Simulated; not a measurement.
`[SiH3]B[SiH3]` + `OCF` → `FCOB[SiH3]` + SiH₄  (cleavage of the B–Si bond)

Isolated molecules relaxed with PBE0-D4/def2-TZVP; ΔE leaves out vibrations. CCSD(T)/CBS is the MP2 limit (def2-TZVPP, def2-QZVPP) plus CCSD(T) − MP2 in def2-TZVPP, frozen cores. This one scheme is used for every species. One conformer a species, not always the lowest.

| species | MP2/def2-SVP energy (Eh) |
| --- | --- |
| `[SiH3]B[SiH3]` | -606.65800 |
| `OCF` | -214.24937 |
| `FCOB[SiH3]` | -529.70201 |
| SiH₄ | -291.26947 |

(1) Work out ΔE.

Largest T1 diagnostic among the species: 0.014.

## Answers

(1) ΔE = (-529.70201) + (-291.26947) − (-606.65800) − (-214.24937) = -0.06411 Eh = -168.3 kJ/mol. CCSD(T)/CBS gives -143.3 kJ/mol.

Leaving LDA and LC-ωPBE aside and taking each functional with its dispersion term where it has one, the values, not all of them listed here, spread over 19.3 kJ/mol, from CAM-B3LYP-D4 to revPBE-D4. LDA lies −12.2 kJ/mol from PBE without D4. At CCSD(T), def2-SVP lies −21.3 kJ/mol from the extrapolated value and def2-TZVPP −3.3 kJ/mol.

Wall times of runs on species here (5 to 11 atoms): revPBE-D4/def2-TZVPP single point (4 runs), 0.7 to 2.4 s each; PBE0-D4/def2-TZVP vibrational analysis (4 runs), 9 s to 2.7 min each. They ran on 2 to 4 threads of Intel Xeon Platinum 8375C or virtual AMD Turin (where recorded). Some hosts were shared with other jobs. The program was a development build.
